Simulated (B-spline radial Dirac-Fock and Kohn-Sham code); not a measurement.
**The free neptunium atom: differential elastic cross section for electrons at 1.1 keV**

Model: relativistic (Dirac) partial waves in the static field of the Dirac-Fock atom with Furness-McCarthy exchange, without polarisation or absorption potentials. Program: an atomic code on a B-spline grid.

```csv
θ (°),dσ/dΩ (a₀²/sr),Sherman function
0,416,0.000
10,22.5,-0.001
20,2.97,-0.012
30,1.02,0.021
40,0.569,0.065
50,0.292,0.008
60,0.111,-0.224
70,0.137,-0.079
80,0.221,0.106
90,0.152,0.237
100,0.0160,0.767
110,0.0577,-0.402
120,0.256,-0.152
130,0.317,-0.091
140,0.133,-0.089
150,0.0192,-0.327
160,0.316,-0.032
170,0.880,-0.011
180,1.17,0.000
```

Problem. What integrated cross sections go with this distribution?

Solution. The total elastic cross section is 14.5 a₀², the first transport cross section 2.59 a₀² and the second, weighted with (3/2) sin²θ, 2.68 a₀². The mean deflection is ⟨1 − cos θ⟩ = 0.179, and 7.4 % of the collisions scatter beyond 90°.

On this grid of angles the cross section has minima near 60°, 100°, 150°, from interference among the few low partial waves with large phase shifts.

Values without a named source are computed, but for edge energies of neutral atoms, which are taken from tables.
